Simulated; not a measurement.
Species: Eu3+. Configuration: [Xe] 4f6 (the NIST ground configuration).

Calculated with a radial shooting solver on a logarithmic mesh with Libxc functionals: non-relativistic Kohn-Sham, MS2 meta-GGA, spin-polarised, spherical densities, point nucleus; open shells are filled with parallel spins first (spin-orbit coupling, left out, can overturn this in heavy ions); meta-GGA in the generalised Kohn-Sham scheme; relativity is left out, which matters for an element this heavy.

Energy parts (eV):
part                      energy
total                 -283657.51
kinetic                283572.08
electron-nucleus      -671222.68
Hartree                110294.93
exchange-correlation    -6301.84

Orbitals (lengths in bohr, moments of r in powers of bohr; <r^-3> diverges for s and p1/2):
| orbital | occ. | eigenvalue (eV) | <r^4> | <r^2> | <1/r> | <r^-3> |
|---|---|---|---|---|---|---|
| 1s up | 1 | -45615.86 | 1.516e-06 | 0.0007748 | 62.48 | - |
| 1s down | 1 | -45615.86 | 1.516e-06 | 0.0007748 | 62.48 | - |
| 2s up | 1 | -7265.226 | 0.0002569 | 0.01234 | 14.51 | - |
| 2s down | 1 | -7265.125 | 0.0002569 | 0.01234 | 14.52 | - |
| 2p up | 3 | -6901.540 | 0.0001644 | 0.009196 | 14.52 | 8502 |
| 2p down | 3 | -6901.469 | 0.0001644 | 0.009196 | 14.52 | 8502 |
| 3s up | 1 | -1622.378 | 0.009627 | 0.08014 | 5.464 | - |
| 3s down | 1 | -1620.355 | 0.009581 | 0.07994 | 5.473 | - |
| 3p up | 3 | -1461.110 | 0.008879 | 0.07531 | 5.393 | 1719 |
| 3p down | 3 | -1459.102 | 0.008833 | 0.07511 | 5.401 | 1724 |
| 3d up | 5 | -1163.286 | 0.006500 | 0.06054 | 5.285 | 292.5 |
| 3d down | 5 | -1161.483 | 0.006456 | 0.06035 | 5.291 | 293.3 |
| 4s up | 1 | -345.7732 | 0.2352 | 0.4031 | 2.326 | - |
| 4s down | 1 | -341.0746 | 0.2353 | 0.4031 | 2.324 | - |
| 4p up | 3 | -282.9384 | 0.2713 | 0.4270 | 2.231 | 376.1 |
| 4p down | 3 | -277.8636 | 0.2720 | 0.4272 | 2.228 | 374.6 |
| 4d up | 5 | -172.1321 | 0.3882 | 0.4901 | 2.027 | 54.11 |
| 4d down | 5 | -166.4093 | 0.3950 | 0.4925 | 2.023 | 53.84 |
| 5s up | 1 | -68.0876 | 7.479 | 2.270 | 0.9176 | - |
| 5s down | 1 | -66.3700 | 8.145 | 2.371 | 0.8898 | - |
| 5p up | 3 | -50.7714 | 11.68 | 2.797 | 0.8219 | 54.45 |
| 5p down | 3 | -49.3281 | 12.58 | 2.904 | 0.7999 | 50.12 |
| 4f up | 6 | -38.8531 | 1.845 | 0.8752 | 1.544 | 8.079 |
| 4f down | 0 | -32.9343 | 2.412 | 0.9642 | 1.510 | 7.787 |
| 5d up | 0 | -25.4603 | 42.14 | 5.118 | 0.6040 | 4.743 |
| 5d down | 0 | -24.1065 | 47.87 | 5.417 | 0.5887 | 4.444 |
| 6s up | 0 | -20.8625 | 199.9 | 11.94 | 0.3883 | - |
| 6s down | 0 | -19.7945 | 237.9 | 13.08 | 0.3666 | - |

The highest occupied level is 4f up at -38.853 eV. The density falls to 0.001 e/bohr^3 at r = 3.30 bohr. Spin moment in Bohr magnetons: 6. The spin density at the nucleus is 0.960 e/bohr^3 (1s 0.002, 2s -0.350, 3s -6.133, 4s 1.494, 5s 5.947). For comparison, the ionisation energy in NIST's Atomic Spectra Database is 42.9 eV (semi-empirical). In exact Kohn-Sham theory the highest level is minus the ionisation energy, but local and semilocal functionals leave it too shallow, through self-interaction and a potential that decays too fast; potentials with the right tail come closer. The electron density at the nucleus is 1.78e+05 e/bohr^3. Virial ratio -V/T = 2.00030. Summed over all electrons, <r^2> = 36.57 bohr^2, which gives a Langevin (diamagnetic) susceptibility term of -29 x 10^-6 cm^3/mol.

The run behind this needed 0.19 s of wall time on one thread (processor not recorded).
